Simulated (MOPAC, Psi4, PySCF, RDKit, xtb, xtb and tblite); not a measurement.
Two geometries of SMILES CC(C)(C)CCc1sccc1, relaxed at GFN2-xTB with one dihedral held; other torsions can differ between them too.

Structure A

```
27

C      2.1428     1.0110     1.4238
C      1.7879     0.1550     0.2061
C      2.5856     0.6638    -0.9997
C      2.1660    -1.3034     0.4733
C      0.2929     0.2783    -0.1363
C     -0.6731    -0.2950     0.9107
C     -2.0623     0.1851     0.6699
C     -3.1235    -0.4970     0.1646
C     -4.2924     0.2913     0.0460
C     -4.1029     1.5669     0.4603
S     -2.4929     1.8333     1.0063
H      3.2177     0.9958     1.5902
H      1.8347     2.0427     1.2694
H      1.6619     0.6399     2.3251
H      3.6536     0.6127    -0.7996
H      2.3284     1.6974    -1.2203
H      2.3750     0.0629    -1.8818
H      1.6817    -1.6745     1.3729
H      1.8730    -1.9340    -0.3634
H      3.2418    -1.3937     0.6078
H      0.0625     1.3388    -0.2681
H      0.1028    -0.2188    -1.0903
H     -0.3591     0.0214     1.9071
H     -0.6659    -1.3854     0.8748
H     -3.0783    -1.5355    -0.1128
H     -5.2281    -0.0812    -0.3315
H     -4.8042     2.3771     0.4830
```

Structure B

```
27

C     -2.2799     1.1455     1.3826
C     -1.9052     0.2971     0.1654
C     -2.4804     0.9726    -1.0888
C     -2.5341    -1.0915     0.2868
C     -0.3773     0.2541    -0.0319
C      0.5687    -0.3927     1.0180
C      0.0041    -1.2776     2.0750
C     -0.3233    -0.9709     3.3591
C     -0.7591    -2.0864     4.1114
C     -0.7333    -3.2377     3.3973
S     -0.1729    -2.9845     1.7911
H     -3.3616     1.2361     1.4575
H     -1.8583     2.1449     1.2965
H     -1.9136     0.6922     2.2977
H     -3.5574     1.0916    -0.9942
H     -2.0423     1.9576    -1.2357
H     -2.2805     0.3733    -1.9745
H     -2.4043    -1.4996     1.2836
H     -2.0974    -1.7805    -0.4324
H     -3.6033    -1.0289     0.0940
H     -0.0376     1.2806    -0.1786
H     -0.2125    -0.2697    -0.9779
H      1.3287    -0.9553     0.4732
H      1.0822     0.4171     1.5460
H     -0.2466     0.0214     3.7690
H     -1.0713    -2.0270     5.1389
H     -1.0054    -4.2263     3.7093
```

Problem. Which is lower in energy at the level PBE0-D3(BJ)/def2-SVP // GFN2-xTB (Psi4), and by how much?

Solution. A is lower, by 26.43 kJ/mol (dihedral C2–C5–C6–C7: 165° in A, 15° in B).

E(B) − E(A) in kJ/mol at the other levels, on the same two geometries: GFN2-xTB (xtb and tblite) 24.70; MMFF94 // GFN2-xTB (RDKit) 51.14; PBE0/def2-SVP // GFN2-xTB (Psi4) 32.78; PBE/def2-SVP // GFN2-xTB (Psi4) 31.53; PBE-D3(BJ)/def2-SVP // GFN2-xTB (Psi4) 25.09; UFF // GFN2-xTB (RDKit) 52.89; PM7, restricted, heats of formation // GFN2-xTB (MOPAC) 27.66; PM6, restricted, heats of formation // GFN2-xTB (MOPAC) 26.68; GFN1-xTB // GFN2-xTB (xtb) 19.55; restricted B3LYP/6-31G*, spherical d, density fitting // GFN2-xTB (PySCF) 36.79; restricted MP2 (frozen core)/3-21G // GFN2-xTB (PySCF) 31.50; restricted B3LYP/3-21G, density fitting // GFN2-xTB (PySCF) 35.29.
